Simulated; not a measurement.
`BCN(B)C` + HCl → `BCl` + `BN(C)C`  (ligand exchange at a B–C bond)

Computed with an electronic-structure code on PBE0-D4/def2-TZVP structures; ΔE is electronic, products minus reactants. CCSD(T)/CBS adds triple-zeta CCSD(T) − MP2 to the extrapolated MP2 energy (def2 sets, frozen cores). This one scheme is used for every species. DFT in def2-TZVPP. Each species was taken in one conformer, which may not be the lowest.

`BCN(B)C`:

Z-matrix (Å, degrees):
```
C
N 1 1.449
B 1 1.548 2 119.1
H 1 1.098 2 110.8 3 134.7
H 1 1.113 2 109.5 3 -112.1
C 2 1.446 1 114.0 3 151.7
B 2 1.386 1 122.7 3 -33.8
H 3 1.197 1 118.4 2 164.3
H 3 1.194 1 121.5 2 -22.8
H 6 1.096 2 110.9 1 -62.4
H 6 1.089 2 109.9 1 177.3
H 6 1.096 2 110.9 1 57.1
H 7 1.197 2 119.1 1 -177.4
H 7 1.198 2 119.1 1 1.7
```

HCl:

Z-matrix (Å, degrees):
```
Cl
H 1 1.279
```

`BCl`:

Z-matrix (Å, degrees):
```
B
Cl 1 1.733
H 1 1.190 2 118.1
H 1 1.190 2 118.1 3 180.0
```

`BN(C)C`:

Z-matrix (Å, degrees):
```
C
N 1 1.445
H 1 1.096 2 110.9
H 1 1.088 2 109.9 3 -120.3
H 1 1.096 2 110.9 3 119.4
C 2 1.445 1 113.1 3 -59.7
B 2 1.385 1 123.4 3 120.3
H 6 1.096 2 110.9 1 59.7
H 6 1.096 2 110.9 1 -59.6
H 6 1.088 2 109.9 1 -180.0
H 7 1.198 2 118.9 1 -180.0
H 7 1.198 2 118.9 1 0.0
```

```tsv
level	ΔE (kJ/mol)
ωB97X-V	-101.3
CCSD/def2-TZVPP	-102.2
```

**Question.** What does CCSD(T)/CBS give? (Best estimate.)

**Answer.** The calculation gave: -101.4 kJ/mol. The listed levels differ from it by 0.1, -0.8 kJ/mol.

Largest T1 diagnostic among the species: 0.013.

The D4 term adds +4.7 kJ/mol with B3LYP and +2.8 kJ/mol with PBE0; it sums over pairs of atoms, weighted by their polarisabilities, and B3LYP, whose exchange is more repulsive, gets the larger term. In def2-TZVPP, CCSD(T) changes the Hartree–Fock value by +8.4 kJ/mol (the triples alone add −0.4 kJ/mol) and MP2 changes it by +5.4 kJ/mol.

B3LYP here is the variant with VWN-RPA as its local correlation; programs differ in this.

CCSD(T)/CBS has its own doubt, a few kJ/mol and more with outer-core shells, so smaller differences from it don't rank the levels.

Wall times of runs on species here (2 to 14 atoms): PBE0-D4/def2-TZVPP single point (4 runs), 0.2 to 6 s each on 2 to 4 threads; PBE0-D4/def2-TZVP vibrational analysis (3 runs), 1.5 s to 5 min each on 2 threads; wB97X-V/def2-TZVPP single point (4 runs), 0.6 to 17 s each on 2 to 4 threads; PBE0-D4/def2-TZVP relaxation (4 runs), 0.65 to 36 s each on 2 to 4 threads; CCSD(T)/def2-TZVPP single point (4 runs), 0.25 s to 3.8 min each on 2 to 4 threads. The processor was Arm Neoverse V2 (where recorded). Some hosts were shared, and the program was a development build.
